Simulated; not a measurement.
Reactions of C2H6BFS (`CCSBF`).

Isolated molecules relaxed with PBE0-D4/def2-TZVP; ΔE leaves out vibrations. CBS: MP2 limit from def2 TZ/QZ plus the TZ coupled-cluster correction, frozen cores. This one scheme is used for every species. DFT in def2-TZVPP. For Se outer-core shells are correlated without core-valence functions, which leaves a few kJ/mol of doubt a bond. Scalar relativity is left out up to krypton. One conformer a species, not always the lowest.

| reaction | MP2/CBS(def2) (eV) | PBE-D4 (eV) |
| --- | --- | --- |
| `CCSBF` + `N=C(N)[SiH2]Cl` → `N=C(N)BF` + `CCS[SiH2]Cl` | -0.01 | 0.07 |
| `CCSBF` + `N=C=O` → `O=C=NBF` + `CCS` | -0.31 | -0.24 |
| `CCSBF` + H₂S → `FBS` + `CCS` | 0.06 | 0.05 |
| `CCSBF` → `BCSCF` | 3.35 | 3.20 |
| `CCSBF` + `S[SiH2]Cl` → `CCS[SiH2]Cl` + `FBS` | 0.00 | 0.01 |
| `CCSBF` + `C#C[SeH]` → `C#C[Se]BF` + `CCS` | 0.11 | 0.16 |
| `CCSBF` + `OC(F)(F)F` → `FBOC(F)(F)F` + `CCS` | -0.42 | -0.33 |
| `CCSBF` + H–F → `FBSCF` + CH₄ | 0.62 | 0.36 |
| `CCSBF` + `C[SiH](O)S` → `C[Si](O)(S)BF` + `CCS` | 1.31 | 1.19 |
| `CCSBF` + HCl → `CCSBCl` + H–F | 0.25 | 0.34 |

(1) Give the CCSD(T)/CBS values in the same order. (An estimate is asked.)

Largest T1 diagnostic: 0.018, for `N=C=O`.

Answers

(1) The program gave: 0.00, -0.31, 0.05, 3.26, 0.01, 0.12, -0.47, 0.52, 1.23, 0.34 eV.

Wall times of runs on species here (2 to 12 atoms): PBE0-D4/def2-TZVPP single point (22 runs), 0.15 to 4.3 s each on 2 to 4 threads, plus one NVIDIA H100 GPU for one of the runs; PBE0-D4/def2-TZVP vibrational analysis (18 runs), 1.2 s to 2.8 min each on 2 to 4 threads. They ran on various AMD EPYC, Arm Neoverse and Intel Xeon processors (where recorded). Some hosts and some GPUs were shared, and the program was a development build.
